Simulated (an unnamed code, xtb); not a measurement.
C2H6AlInO: which of two structures lies lower

Structure X is a singlet given by its coordinates and structure Y is a singlet given by its coordinates. Both are isolated molecules in the gas phase, relaxed with B3LYP-D3(BJ)/def2-SVP.

X (Å):

```xyz
11

C     1.0021   -1.0864    0.0187
C     1.6595   -0.4618   -0.9749
Al   -0.6690   -0.3769    0.7433
In   -2.6182   -0.3064   -1.3340
O    -1.1569    1.1780    0.0168
H     1.2756    0.4610   -1.4308
H     2.6078   -0.8253   -1.3920
H     1.4648   -2.0065    0.4059
H    -0.6285    1.9540   -0.2025
H    -1.2654   -0.7349    2.1613
H    -3.1988    0.8498   -2.5991
```

Close contacts (Å): C1–C2 1.35, C1–Al3 1.95, Al3–In4 2.85, Al3–O5 1.78, In4–O5 2.48, C1–H8 1.10, C2–H6 1.10, C2–H7 1.10, Al3–H10 1.58, In4–H11 1.81, O5–H9 0.96.

Y (Å):

```yaml
atoms:
  - { symbol: C, position_ang: [-0.7762, 0.7125, 0.4635] }
  - { symbol: C, position_ang: [-1.8660, 0.9811, 1.1946] }
  - { symbol: Al, position_ang: [1.2469, 0.6372, 0.6954] }
  - { symbol: In, position_ang: [-0.7864, 0.1581, -1.6161] }
  - { symbol: O, position_ang: [1.3404, 0.1426, -1.1276] }
  - { symbol: H, position_ang: [2.1396, -0.0467, -1.6317] }
  - { symbol: H, position_ang: [-2.9032, 0.9562, 0.8381] }
  - { symbol: H, position_ang: [1.9335, 2.0695, 0.8879] }
  - { symbol: H, position_ang: [-1.7560, 1.2564, 2.2551] }
  - { symbol: H, position_ang: [-0.9582, -0.2736, -3.2789] }
  - { symbol: H, position_ang: [1.7537, -0.5823, 1.5987] }
```

Close contacts (Å): C1–C2 1.34, C1–Al3 2.04, C1–In4 2.15, Al3–O5 1.89, In4–O5 2.18, C2–H7 1.10, C2–H9 1.10, Al3–H8 1.60, Al3–H11 1.60, In4–H10 1.73, O5–H6 0.96.

Question: Estimate which is lower in electronic energy at CCSD(T)/def2-SVP + ΔMP2/def2-TZVPP, and by roughly how much.

Answer: The CCSD(T)/def2-SVP + ΔMP2/def2-TZVPP calculation puts structure X lower, by 14.9 kcal/mol.

How the difference moves with the method:

```json
{"level": "B3LYP-D3(BJ)/def2-SVP", "geometry": "B3LYP-D3(BJ)/def2-SVP", "E(Y) − E(X) (kcal/mol)": "+17.2", "departure from the last row (kcal/mol)": "+2.3", "job, with rough time for the two": "optimisation, 75 s"}
{"level": "HF/def2-SVP", "geometry": "B3LYP-D3(BJ)/def2-SVP", "E(Y) − E(X) (kcal/mol)": "+17.0", "departure from the last row (kcal/mol)": "+2.1", "job, with rough time for the two": "part of the CCSD(T) run"}
{"level": "MP2/def2-SVP", "geometry": "B3LYP-D3(BJ)/def2-SVP", "E(Y) − E(X) (kcal/mol)": "+10.9", "departure from the last row (kcal/mol)": "−4.1", "job, with rough time for the two": "part of the CCSD(T) run"}
{"level": "CCSD(T)/def2-SVP", "geometry": "B3LYP-D3(BJ)/def2-SVP", "E(Y) − E(X) (kcal/mol)": "+13.3", "departure from the last row (kcal/mol)": "−1.7", "job, with rough time for the two": "single point"}
{"level": "CCSD(T)/def2-SVP + ΔMP2/def2-TZVPP", "geometry": "B3LYP-D3(BJ)/def2-SVP", "E(Y) − E(X) (kcal/mol)": "+14.9", "departure from the last row (kcal/mol)": "", "job, with rough time for the two": "single point, 30 s"}
```

None of the levels shown reverses the order. The largest departure from CCSD(T)/def2-SVP + ΔMP2/def2-TZVPP is that of MP2/def2-SVP, 4.1 kcal/mol. Levels run at GFN2-xTB geometries aren't shown. The last row adds to CCSD(T) the change of the MP2 difference between the two basis sets, here +1.7 kcal/mol.

With harmonic frequencies from B3LYP-D3(BJ)/def2-SVP (ideal gas, rigid rotor, one conformer each, 298.15 K, 1 atm): on the last row, ΔE + ΔZPE = +13.6 kcal/mol. A mode under 50 cm⁻¹ makes harmonic enthalpies and free energies unreliable, so none is given.

The correlated steps freeze 12 core orbitals; the filled d shell of In is correlated, in a basis made for valence electrons. Atoms past krypton carry core potentials in the def2 sets and no spin–orbit term is included. Codes used: unnamed code; the last row on 2 threads of Intel(R) Xeon(R) 6975P-C (Granite Rapids) on a shared host.
